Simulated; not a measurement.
One composition, many first guesses: [CH2]+. Multiplicity 2 throughout.

Calculation: PBE0-D3(BJ)/def2-TZVP, unrestricted as run.

```tsv
	start	first stationary point	final structure	point group	ΔE (kcal/mol)
A	bent 120	minimum	same bonds, bent, 141°	C2v	0.0
B	bent 150	minimum	same bonds, bent, 141°	C2v	0.0
C	linear	first-order saddle (D∞h; linear; against the end: sorted bond angles differing by up to 39°)	same bonds, bent, 141°	C2v	0.0
D	bent 90	minimum	same bonds, bent, 141°	C2v	0.0
```

A symmetric start tends to keep its symmetry and may stop on a saddle point; such points were followed down their imaginary modes. ΔE is the electronic energy of the final structure above the lowest one found. Bonds are judged by distance (1.2 times the sum of covalent radii, 1.32 for bridging hydrogen, 1.5 where pieces are held stiffly; atoms across a flat four-ring of two O, N, S or halogen bridges, and doubly bridged s-block atoms, are not joined). An optimiser finds the nearest stationary point, so a lower structure may exist.
C: Runs at its linear first point give bends that are not degenerate, as for one component of a Π or Δ state.
